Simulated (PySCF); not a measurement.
A species of formula C4H5ClOSi has this rotational fingerprint, computed with PySCF, PBE0-D3(BJ)/def2-SVP geometry optimisation, gas phase:

| Quantity | Value |
| --- | --- |
| Rotational constants | A = 3485, B = 1356, C = 1157 MHz |
| Dipole components | \|μa\| = 2.02 D, \|μb\| = 0.62 D, \|μc\| = 0.19 D |
| Inertial defect | -81.01 u·Å² |
| κ | -0.83 |

Question: Which candidate fits, each taken in the one conformer that was computed?
A. `[O:1]=[C:2]=[C:3]([Cl:4])/[CH:5]=[CH:6]/[SiH3:7]` with C2–C3–C5–C6 -179°
B. `O=C1[SiH2]CC=C1Cl`
C. `[O:1]=[C:2]1[CH:3]=[CH:4][Si@@H:5]([Cl:6])[CH2:7]1` with O1–C2–C3–C4 -170°, C3–C4–Si5–Cl6 -124°, C4–Si5–C7–C2 11°, O1–C2–C7–Si5 166°
D. `[CH2:1]=[C:2]([SiH3:3])[C:4]([Cl:5])=[C:6]=[O:7]` with C1–C2–C4–Cl5 -1°
E. `[Cl:1][Si@H:2]1[CH:3]=[CH:4][CH:5]=[CH:6][O:7]1` with Cl1–Si2–C3–C4 107°, C3–C4–C5–C6 4°, C5–C6–O7–Si2 -10°, Cl1–Si2–O7–C6 -106°

Answer: E. It is Cl[Si@H]1C=CC=CO1, an asymmetric top, point group C1. The candidates at the same level (rigid rotor, commonest isotopes):

```json
{"SMILES": "C=C([SiH3])C(Cl)=C=O", "A (MHz)": "2271", "B (MHz)": "1381", "C (MHz)": "867.5", "μa (D)": "0.72", "μb (D)": "0.66", "μc (D)": "0.00", "Δ (u·Å²)": "-5.90", "point group": "Cs", "rotor": "asymmetric top"}
{"SMILES": "O=C=C(Cl)/C=C/[SiH3]", "A (MHz)": "3097", "B (MHz)": "803.0", "C (MHz)": "642.4", "μa (D)": "0.31", "μb (D)": "0.35", "μc (D)": "0.00", "Δ (u·Å²)": "-5.87", "point group": "Cs", "rotor": "asymmetric top"}
{"SMILES": "Cl[Si@H]1C=CC=CO1", "A (MHz)": "3485", "B (MHz)": "1356", "C (MHz)": "1157", "μa (D)": "2.02", "μb (D)": "0.62", "μc (D)": "0.19", "Δ (u·Å²)": "-81.01", "point group": "C1", "rotor": "asymmetric top"}
{"SMILES": "O=C1[SiH2]CC=C1Cl", "A (MHz)": "3215", "B (MHz)": "1371", "C (MHz)": "978.5", "μa (D)": "2.48", "μb (D)": "3.34", "μc (D)": "0.01", "Δ (u·Å²)": "-9.28", "point group": "near Cs", "rotor": "asymmetric top"}
{"SMILES": "O=C1C=C[Si@@H](Cl)C1", "A (MHz)": "4394", "B (MHz)": "1061", "C (MHz)": "940.8", "μa (D)": "1.12", "μb (D)": "1.17", "μc (D)": "0.67", "Δ (u·Å²)": "-54.03", "point group": "C1", "rotor": "near-prolate asymmetric top"}
```

`C=C([SiH3])C(Cl)=C=O` has A 35 % too low; `O=C1C=C[Si@@H](Cl)C1` has A 26 % too high; `O=C1[SiH2]CC=C1Cl` has C 15 % too low; `O=C=C(Cl)/C=C/[SiH3]` has C 44 % too low. No structure here is proved a minimum.

Cost: 5 timed runs behind this (PBE0-D3(BJ)/def2-SVP geometry optimisation; inputs of 12 atoms) took 48 to 79 s of wall time each (median 62 s), on one thread of Arm Neoverse N1 or Arm Neoverse V1. The hosts were shared with other jobs, which can slow a run.
